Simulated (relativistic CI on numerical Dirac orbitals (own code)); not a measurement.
Forbidden transitions in Lr XXXIV

These numbers are calculated, not measured: Dirac-Coulomb-Breit CI, KLI orbitals optimised for each configuration, model QED (radiative potential, 1s self-energy scaled to tabulated hydrogen-like ionisation energies), unscaled Slater integrals (own radial code, finite nucleus).

Configurations in the expansion (outside the closed core [Kr] 4d10 4f14): 5s²5p⁶5d², 5s²5p⁶5d5f, 5s²5p⁵5d³, 5s²5p⁶5d5g, 5s²5p⁶5d6s, 5s²5p⁵5d²5f, 5s5p⁶5d³, 5s²5p⁶5f6s, 5s²5p⁶5d6p, 5s²5p⁵5d²5g, 5s5p⁶5d²5f, 5s²5p⁶6s6p, 5s²5p⁶5f5g, 5s²5p⁶5d6d, 5s²5p⁵5d²6s, 5s5p⁶5d²5g, 5s²5p⁶5d6f, 5s²5p⁶5g6p, 5s²5p⁵5d²6p, 5s²5p⁶5d7s, 5s²5p⁶5f², 5s²5p⁵5f³, 5s²5p⁶5g², 5s²5p⁵5f5g², 5s²5p⁶6s², 5s²5p⁵5f6s², 5p⁶5d⁴, 5p⁵5d⁵, 5p⁵5d⁴5f, 5s²5p⁶5f6p, 5s²5p⁵5f²6p, 5s²5p⁶5g6s, 5s²5p⁵5f5g6s, 5s²5p⁶6p², 5s²5p⁵5f6p². Double excitations out of closed p, d and f shells are left out; levels of such configurations are missing from the list, as are those of other unlisted configurations, and high levels can miss mixing partners. These lack a partner that the ground configuration has and come out too high: 5s²5p⁵5d²5g, 5s5p⁶5d²5f, 5s²5p⁵5d²6s, 5s5p⁶5d²5g, 5s²5p⁵5d²6p.

| λ vac (nm) | Lower | Upper | Type | A (s⁻¹) | gf | Branching (%) |
| --- | --- | --- | --- | --- | --- | --- |
| 5.0881 | 5s²5p⁶5d² ³F3 [3] | 5s²5p⁶5d6s ¹D2 [105] | E2 | 3.77e+07 | 7.32e-05 | 7.7 |
| 5.1145 | 5s²5p⁶5d² ³F3 [3] | 5s²5p⁶5d6s ³D3 [104] | E2 | 4.41e+07 | 1.21e-04 | 11.0 |
| 5.1262 | 5s²5p⁶5d² ³F2 [1] | 5s²5p⁶5d6s ³D2 [102] | E2 | 9.44e+07 | 1.86e-04 | 24.6 |
| 5.1409 | 5s²5p⁶5d² ³F2 [1] | 5s²5p⁶5d6s ³D1 [100] | E2 | 8.22e+07 | 9.77e-05 | 27.8 |
| 5.1484 | 5s²5p⁶5d² ³P2 [4] | 5s²5p⁶5d6s ¹D2 [105] | E2 | 1.78e+07 | 3.55e-05 | 3.7 |
| 5.1725 | 5s²5p⁶5d² ¹G4 [6] | 5s²5p⁶5d6s ¹D2 [105] | E2 | 7.27e+07 | 1.46e-04 | 14.9 |
| 5.1754 | 5s²5p⁶5d² ³P2 [4] | 5s²5p⁶5d6s ³D3 [104] | E2 | 3.70e+07 | 1.04e-04 | 9.3 |
| 5.1888 | 5s²5p⁵5d³ ³F°3 [13] | 5s²5p⁵5d²6s ³G°4 [355] | E2 | 7.06e+07 | 2.57e-04 | 2.3 |
| 5.1971 | 5s²5p⁶5d² ³P1 [5] | 5s²5p⁶5d6s ³D3 [104] | E2 | 2.63e+07 | 7.44e-05 | 6.6 |
| 5.1998 | 5s²5p⁶5d² ¹G4 [6] | 5s²5p⁶5d6s ³D3 [104] | E2 | 4.26e+07 | 1.21e-04 | 10.7 |
| 5.2662 | 5s²5p⁶5d² ³P0 [2] | 5s²5p⁶5d6s ³D2 [102] | E2 | 2.48e+07 | 5.15e-05 | 6.5 |
| 5.6649 | 5s²5p⁶5d² ³F3 [3] | 5s²5p⁶5d6s ³D2 [102] | E2 | 4.79e+07 | 1.15e-04 | 12.5 |
| 5.6788 | 5s²5p⁶5d² ³F4 [7] | 5s²5p⁶5d6s ¹D2 [105] | E2 | 7.53e+07 | 1.82e-04 | 15.4 |
| 5.6829 | 5s²5p⁶5d² ³F3 [3] | 5s²5p⁶5d6s ³D1 [100] | E2 | 4.95e+07 | 7.20e-05 | 16.8 |
| 5.7016 | 5s²5p⁵5d³ ³H°6 [23] | 5s²5p⁵5d²6s ³G°4 [355] | E2 | 7.05e+07 | 3.09e-04 | 2.3 |
| 5.7117 | 5s²5p⁶5d² ³F4 [7] | 5s²5p⁶5d6s ³D3 [104] | E2 | 8.00e+07 | 2.74e-04 | 20.0 |
| 5.7378 | 5s²5p⁶5d² ¹D2 [8] | 5s²5p⁶5d6s ¹D2 [105] | E2 | 7.69e+07 | 1.90e-04 | 15.8 |
| 5.7397 | 5s²5p⁶5d² ³P2 [4] | 5s²5p⁶5d6s ³D2 [102] | E2 | 1.71e+07 | 4.22e-05 | 4.4 |
| 5.7582 | 5s²5p⁶5d² ³P2 [4] | 5s²5p⁶5d6s ³D1 [100] | E2 | 5.16e+07 | 7.69e-05 | 17.5 |
| 5.7698 | 5s²5p⁶5d² ¹G4 [6] | 5s²5p⁶5d6s ³D2 [102] | E2 | 8.29e+07 | 2.07e-04 | 21.6 |
| 5.7713 | 5s²5p⁶5d² ¹D2 [8] | 5s²5p⁶5d6s ³D3 [104] | E2 | 1.44e+07 | 5.04e-05 | 3.6 |
| 5.7851 | 5s²5p⁶5d² ³P1 [5] | 5s²5p⁶5d6s ³D1 [100] | E2 | 4.27e+07 | 6.43e-05 | 14.5 |
| 5.9350 | 5s²5p⁶5d² ¹S0 [9] | 5s²5p⁶5d6s ¹D2 [105] | E2 | 1.63e+07 | 4.30e-05 | 3.3 |
| 7.0166 | 5s²5p⁶5d² ³F4 [7] | 5s²5p⁶5d5f ³H°6 [87] | M2 | 1.88e+04 | 1.81e-07 | 19.9 |
| 8.6240 | 5s²5p⁵5d³ ³I°7 [44] | 5s²5p⁵5d³ ³I°6 [137] | E2 | 1.44e+06 | 2.08e-05 | 4.7 |
| 8.6240 | 5s²5p⁵5d³ ³I°7 [44] | 5s²5p⁵5d³ ³I°6 [137] | M1 | 1.38e+07 | 2.01e-04 | 45.3 |
| 8.7181 | 5s²5p⁵5d³ ³D°2 [41] | 5s²5p⁵5d³ ³P°0 [130] | E2 | 5.00e+06 | 5.70e-06 | 2.0 |
| 8.8776 | 5s²5p⁵5d³ ³H°6 [51] | 5s²5p⁵5d³ ³I°6 [137] | E2 | 1.96e+06 | 3.00e-05 | 6.4 |
| 8.8776 | 5s²5p⁵5d³ ³H°6 [51] | 5s²5p⁵5d³ ³I°6 [137] | M1 | 7.06e+06 | 1.08e-04 | 23.1 |
| 9.0537 | 5s²5p⁵5d³ ³D°1 [52] | 5s²5p⁵5d³ ³P°0 [130] | M1 | 8.94e+06 | 1.10e-05 | 3.6 |
| 9.3154 | 5s²5p⁵5d³ ³G°5 [59] | 5s²5p⁵5d³ ³I°6 [137] | E2 | 1.01e+06 | 1.71e-05 | 3.3 |
| 9.3154 | 5s²5p⁵5d³ ³G°5 [59] | 5s²5p⁵5d³ ³I°6 [137] | M1 | 1.52e+06 | 2.56e-05 | 5.0 |
| 40.104 | 5s²5p⁶5d² ³P1 [5] | 5s²5p⁶5d² ¹S0 [9] | M1 | 2.53e+05 | 6.09e-06 | 98.5 |
| 44.938 | 5s²5p⁶5d² ³F3 [3] | 5s²5p⁶5d² ¹D2 [8] | M1 | 2.35e+04 | 3.55e-06 | 14.0 |
| 47.956 | 5s²5p⁶5d² ³F2 [1] | 5s²5p⁶5d² ³P2 [4] | M1 | 5.67e+04 | 9.78e-06 | 99.1 |
| 48.913 | 5s²5p⁶5d² ³F3 [3] | 5s²5p⁶5d² ³F4 [7] | M1 | 1.23e+05 | 3.97e-05 | 77.7 |
| 49.138 | 5s²5p⁵5d³ ⁵G°5 [38] | 5s²5p⁵5d³ ³H°6 [71] | M1 | 8.34e+04 | 3.92e-05 | 38.3 |
| 50.124 | 5s²5p⁶5d² ³P2 [4] | 5s²5p⁶5d² ¹D2 [8] | M1 | 9.91e+04 | 1.87e-05 | 59.1 |
| 51.484 | 5s²5p⁵5d³ ³H°6 [23] | 5s²5p⁵5d³ ³I°7 [44] | M1 | 4.09e+04 | 2.44e-05 | 99.2 |
| 52.235 | 5s²5p⁶5d² ³P1 [5] | 5s²5p⁶5d² ¹D2 [8] | M1 | 4.38e+04 | 8.96e-06 | 26.1 |
| 52.430 | 5s²5p⁵5d³ ⁵G°6 [39] | 5s²5p⁵5d³ ³H°6 [71] | M1 | 8.85e+04 | 4.74e-05 | 40.7 |
| 53.907 | 5s²5p⁶5d² ³F2 [1] | 5s²5p⁶5d² ³F3 [3] | M1 | 1.18e+05 | 3.61e-05 | 99.9 |
| 57.126 | 5s²5p⁵5d³ ³H°6 [23] | 5s²5p⁵5d³ ⁵G°6 [39] | M1 | 6.87e+04 | 4.37e-05 | 66.4 |
| 58.018 | 5s²5p⁶5d² ¹G4 [6] | 5s²5p⁶5d² ³F4 [7] | M1 | 3.49e+04 | 1.58e-05 | 22.1 |
| 60.702 | 5s²5p⁶5d² ³P0 [2] | 5s²5p⁶5d² ³P1 [5] | M1 | 5.55e+04 | 9.20e-06 | 86.9 |

Terms are leading LS components. Brackets give the number of a level in order of energy, since labels repeat. The list gives strong lines, with weight on those to low levels, among the lowest 400 of 6593 levels, so that lines to higher ones, which can be the strongest, are missing. Levels whose partners in the same complex of configurations lie outside the list can be far off, and so can their lines. Rates are taken at the computed energies, electric ones in the length gauge.

At this charge energies of transitions that change n are usually good to better than 1 %, and those within a shell (Δn = 0) to a few per cent. Terms inside the open d or f shell come out 10 to 20 % too wide with unscaled integrals.

LS names give the leading component of a level, which can be under half, so a name can repeat, a term be missing and a line seem to break the LS rules.

Run time: the run behind this took 13 s on one thread of AMD EPYC 7R43 (Zen 3). The host was shared with other jobs, which can slow a run.
